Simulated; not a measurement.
Reactions of C$_{3}$H$_{5}$NO, SMILES `CCOC#N`.

Isolated molecules relaxed with PBE0-D4/def2-TZVP; ΔE leaves out vibrations. CCSD(T)/CBS is the MP2 limit (def2-TZVPP, def2-QZVPP) plus CCSD(T) − MP2 in def2-TZVPP, frozen cores. This one scheme is used for every species. Functionals use def2-TZVPP. For Br, Ge, Se outer-core shells are correlated without core-valence functions, which leaves a few kJ/mol of doubt a bond. Scalar relativity is left out up to krypton. One conformer a species, not always the lowest.

```
                                            reaction  ωB97M-V (eV)  CCSD/CBS(def2) (eV)  HF/CBS(def2) (eV)
           `CCOC#N` + `OB1CO1` → `CC1OB1O` + `COC#N`          0.04                 0.04               0.03
                   `CCOC#N` + H₂O → `N#CO` + ethanol          0.22                 0.25               0.20
             `CCOC#N` + `FBBr` → `CCB(F)Br` + `N#CO`         -0.74                -0.74              -0.59
`CCOC#N` + `[OH][Ge][SH]` → `C[O][Ge][SH]` + `COC#N`          0.80                 0.82               0.75
                       `CCOC#N` + H₂ → `COC#N` + CH₄         -0.54                -0.56              -0.73
        `CCOC#N` + `N=C[SeH]` → `CC[Se]C=N` + `N#CO`         -0.28                -0.32              -0.10
                `CCOC#N` + CH₃SH → `CSC#N` + ethanol         -0.40                -0.44              -0.28
```

Give the CCSD(T)/CBS values in the same order. (Estimate.)

The program gave: 0.04, 0.27, -0.73, 0.81, -0.52, -0.35, -0.46 eV.

Largest T1 diagnostic: 0.015, for `C[O][Ge][SH]`.

Wall times of runs on species here (2 to 12 atoms): PBE0-D4/def2-TZVPP single point (17 runs), 0.05 to 3.6 s each; wB97M-V/def2-TZVPP single point (17 runs), 0.15 to 15 s each; PBE0-D4/def2-TZVP relaxation (17 runs), 0.15 to 33 s each; PBE0-D4/def2-TZVP vibrational analysis (16 runs), 0.15 s to 2.9 min each. They ran on 2 to 4 threads of various AMD EPYC, Arm Neoverse and Intel Xeon processors (where recorded). Some hosts were shared with other jobs. The program was a development build.
